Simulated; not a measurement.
No+, 101 electrons, occupied as [Rn] 5f14 7s1 (the NIST ground configuration).

All-electron calculation, Dirac Kohn-Sham, PBE, spin-unpolarised, spherical densities, point nucleus. Program: a radial shooting solver on a logarithmic mesh with Libxc functionals.

Energy parts (eV):
part                       energy
total                 -1001700.43
kinetic                1320742.86
electron-nucleus      -2673758.89
Hartree                 367208.79
exchange-correlation    -15893.20

Orbitals (lengths in bohr, moments of r in powers of bohr; r(max) is where P^2 peaks):
orbital	occ.	eigenvalue (eV)	r(max)	<r^2>	small-component weight
1s1/2	2	-150006.1	0.006594	0.0001916	1.64e-01
2s1/2	2	-29182.98	0.04101	0.002774	3.95e-02
2p1/2	2	-28206.86	0.02829	0.001864	3.96e-02
2p3/2	4	-21706.97	0.03864	0.003020	3.18e-02
3s1/2	2	-7599.421	0.1167	0.01808	1.37e-02
3p1/2	2	-7160.504	0.1073	0.01608	1.37e-02
3p3/2	4	-5622.408	0.1276	0.02210	1.14e-02
3d3/2	4	-4966.416	0.09730	0.01636	1.13e-02
3d5/2	6	-4676.458	0.1025	0.01792	1.07e-02
4s1/2	2	-2048.838	0.2587	0.08222	5.18e-03
4p1/2	2	-1846.188	0.2539	0.08105	5.07e-03
4p3/2	4	-1424.929	0.2920	0.1064	4.18e-03
4d3/2	4	-1115.401	0.2784	0.1031	3.96e-03
4d5/2	6	-1041.727	0.2888	0.1107	3.76e-03
4f5/2	6	-633.8431	0.2401	0.09902	3.42e-03
4f7/2	8	-613.1365	0.2445	0.1025	3.34e-03
5s1/2	2	-477.9980	0.5241	0.3329	1.83e-03
5p1/2	2	-393.8168	0.5342	0.3539	1.72e-03
5p3/2	4	-282.9469	0.6094	0.4657	1.37e-03
5d3/2	4	-162.4417	0.6423	0.5582	1.14e-03
5d5/2	6	-146.2293	0.6656	0.6040	1.07e-03
6s1/2	2	-70.6243	1.097	1.631	4.37e-04
6p1/2	2	-45.6425	1.188	2.050	3.47e-04
6p3/2	4	-29.1034	1.419	3.075	2.27e-04
5f5/2	6	-13.9136	0.7778	1.330	5.83e-04
5f7/2	8	-11.5805	0.7951	1.467	5.47e-04
7s1/2	1	-9.8128	2.937	13.10	4.88e-05

The highest occupied level is 7s1/2 at -9.813 eV. The density falls to 0.001 e/bohr^3 at r = 4.30 bohr.

Timing: the calculation behind this took 0.25 s of wall time on one thread (processor not recorded).
